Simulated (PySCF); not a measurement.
Someone meant to run MN15/STO-3G in PySCF on C₆H₁₂O₃, charge -1, doublet, at a GFN2-xTB geometry (a state made from the parent by changing its charge; the spin is typed, not shown lowest) (in this run its highest filled SCF level lies above zero, so its values depend strongly on the basis, on diffuse functions most of all).

The PySCF input:
```python
from pyscf import gto, scf, dft

mol = gto.Mole()
mol.atom = '''
    C     3.02837726    1.25865863   -0.05567488
    O     2.29640563    0.08432616    0.12022640
    C     0.93807368    0.23940587   -0.27244349
    C     0.07635208   -0.94151080    0.20697621
    C     0.64890599   -2.27225044   -0.28082145
    O    -1.22178217   -0.80629368   -0.25992180
    C    -2.02140714    0.29773754    0.38483942
    C    -2.89369560    0.88273900   -0.72117115
    O    -1.42644936    1.05132083    1.24070842
    H     2.60311937    2.08780157    0.52644175
    H     3.05648339    1.56331056   -1.11362965
    H     4.04599172    1.06045452    0.28582399
    H     0.87469961    0.31877746   -1.37015341
    H     0.50312279    1.14118400    0.17682840
    H     0.08505485   -0.91437779    1.31128330
    H     0.05923354   -3.09604081    0.11496539
    H     0.60847695   -2.30701069   -1.36794039
    H     1.68132179   -2.36573447    0.04646379
    H    -2.32546185    1.47554106   -1.46012803
    H    -3.64155625    1.53684625   -0.27183403
    H    -3.39551642    0.07574331   -1.25645332
'''
mol.basis = 'sto-3g'
mol.charge = -1
mol.spin = 1
mol.verbose = 5
mol.build()

mf = dft.UKS(mol)
mf.xc = 'mn15'
mf.kernel
print('E =', mf.e_tot)
```

It wrote (shortened):

```
[INPUT] 11 H      3.056483390000   1.563310560000  -1.113629650000 AA    5.775916511382   2.954228806040  -2.104455042695 Bohr   0.0
[INPUT] 12 H      4.045991720000   1.060454520000   0.285823990000 AA    7.645816253058   2.003968610357   0.540129060930 Bohr   0.0
[INPUT] 13 H      0.874699610000   0.318777460000  -1.370153410000 AA    1.652942704164   0.602402094084  -2.589214693539 Bohr   0.0
[INPUT] 14 H      0.503122790000   1.141184000000   0.176828400000 AA    0.950764280127   2.156525217736   0.334157247045 Bohr   0.0
[INPUT] 15 H      0.085054850000  -0.914377790000   1.311283300000 AA    0.160730372066  -1.727923597485   2.477966308716 Bohr   0.0
[INPUT] 16 H      0.059233540000  -3.096040810000   0.114965390000 AA    0.111935167988  -5.850669201377   0.217253100904 Bohr   0.0
[INPUT] 17 H      0.608476950000  -2.307010690000  -1.367940390000 AA    1.149854788611  -4.359618370544  -2.585032691831 Bohr   0.0
[INPUT] 18 H      1.681321790000  -2.365734470000   0.046463790000 AA    3.177237710363  -4.470590231743   0.087803837809 Bohr   0.0
[INPUT] 19 H     -2.325461850000   1.475541060000  -1.460128030000 AA   -4.394486009624   2.788368488950  -2.759242083501 Bohr   0.0
[INPUT] 20 H     -3.641556250000   1.536846250000  -0.271834030000 AA   -6.881543979698   2.904218508065  -0.513691868037 Bohr   0.0
[INPUT] 21 H     -3.395516420000   0.075743310000  -1.256453320000 AA   -6.416596085264   0.143134111668  -2.374352663101 Bohr   0.0
[INPUT] ---------------- BASIS SET ----------------
[INPUT] l, kappa, [nprim/nctr], expnt,             c_1 c_2 ...
[INPUT] H
[INPUT] 0    0    [3    /1   ]  3.42525091        0.15432897
                                0.62391373        0.53532814
                                0.1688554         0.44463454
[INPUT] O
[INPUT] 0    0    [3    /1   ]  130.70932         0.15432897
                                23.808861         0.53532814
                                6.4436083         0.44463454
[INPUT] 0    0    [3    /1   ]  5.0331513         -0.09996723
                                1.1695961         0.39951283
                                0.380389          0.70011547
[INPUT] 1    0    [3    /1   ]  5.0331513         0.15591627
                                1.1695961         0.60768372
                                0.380389          0.39195739
[INPUT] C
[INPUT] 0    0    [3    /1   ]  71.616837         0.15432897
                                13.045096         0.53532814
                                3.5305122         0.44463454
[INPUT] 0    0    [3    /1   ]  2.9412494         -0.09996723
                                0.6834831         0.39951283
                                0.2222899         0.70011547
[INPUT] 1    0    [3    /1   ]  2.9412494         0.15591627
                                0.6834831         0.60768372
                                0.2222899         0.39195739

nuclear repulsion = 480.914148693548
number of shells = 39
number of NR pGTOs = 171
number of NR cGTOs = 57
basis = sto-3g
ecp = {}
E = 0
```

**Question.** What went wrong, and how is it mended?

**Answer.** mf.kernel was named but not called. No SCF is run; the script ends without an error and prints an energy of 0. Mend: mf.kernel().
```diff
 mf.xc = 'mn15'
-mf.kernel
-print('E =', mf.e_tot)
+mf.kernel()
```
The mended run converges to -452.89191 Eh.
